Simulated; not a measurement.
The numbers below are computed, except where a source is named.
Species: Eu+. Configuration: [Xe] 4f7 5f1 (not the ground configuration).

Level of theory: scalar-relativistic Kohn-Sham, SCAN, spin-unpolarised, spherical densities, finite nucleus; meta-GGA in the generalised Kohn-Sham scheme; Fermi nuclear charge, rms radius 5.1115 fm (a radial shooting solver on a logarithmic mesh with Libxc functionals).

Energy parts (Ry):
part                       energy
total                 -21688.9606
kinetic                23234.3943
electron-nucleus      -52816.3997
Hartree                 8378.7133
exchange-correlation    -485.6684

Orbitals (lengths in bohr, moments of r in powers of bohr; r(max) is where P^2 peaks; r(90%) holds 90 % of the orbital's charge):
orbital  occ.  eigenvalue (Ry)  r(90%)   r(max)   <1/r>
1s          2        -3560.714  0.0403  0.01420   70.22
2s          2        -586.9414   0.147  0.08047   16.29
2p          6        -522.7258   0.137  0.06514   15.23
3s          2        -130.4184   0.365   0.2284   5.979
3p          6        -110.2843   0.371   0.2242   5.621
3d         10        -83.39910   0.352   0.1840   5.326
4s          2        -26.75966   0.812   0.5276   2.502
4p          6        -20.10349   0.871   0.5505   2.302
4d         10        -10.81472   0.985   0.5733   2.022
5s          2         -4.11602    1.99    1.230  0.9561
5p          6         -2.53551    2.36    1.408  0.8066
4f          7         -0.91304    1.68   0.5926   1.415
5f          1         -0.17245    13.1    8.252  0.1270

The highest occupied level is 5f at -2.346 eV. The density falls to 0.001 e/bohr^3 at r = 3.52 bohr. The electron density at the nucleus is 6.054e+05 e/bohr^3 (large components only). Summed over all electrons, <r^2> = 131.5 bohr^2, which gives a Langevin (diamagnetic) susceptibility term of -104 x 10^-6 cm^3/mol.

Timing: the calculation behind this took 0.11 s of wall time on one thread (processor not recorded).
